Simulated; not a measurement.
The numbers below are computed, except where a source is named.
Ionisation of neutral francium, [Rn] 7s1, to Fr+, [Rn], under several functionals. Scalar-relativistic Kohn-Sham, spin-unpolarised, spherical densities, finite nucleus; a radial shooting solver on a logarithmic mesh with Libxc functionals. The NIST Atomic Spectra Database gives 4.073 eV (measured). Rank these functionals by the error of their Delta-SCF ionisation energy: LDA (Slater exchange, Perdew-Zunger correlation); RPBE; HCTH/407; PW91; exchange-only B88; LDA (Slater exchange, Perdew-Wang correlation); revPBE.

Answer. From best to worst: PW91 4.061 eV (-0.011); RPBE 4.017 eV (-0.056); LDA (Slater exchange, Perdew-Wang correlation) 4.187 eV (+0.114); revPBE 3.956 eV (-0.116); LDA (Slater exchange, Perdew-Zunger correlation) 4.190 eV (+0.117); HCTH/407 4.307 eV (+0.234); exchange-only B88 3.597 eV (-0.476). Spin polarisation and multiplet splitting are left out, so open shells lie too high by an amount that depends on their filling.

Beside tabulated values, note that spin-unpolarised runs miss the spin-polarisation part of the exchange energy of open shells, and scalar-relativistic runs lack spin-orbit coupling.

Time and hardware: 14 timed runs behind this took 0.25 to 0.31 s of wall time each (median 0.27 s), on one thread (processor not recorded).
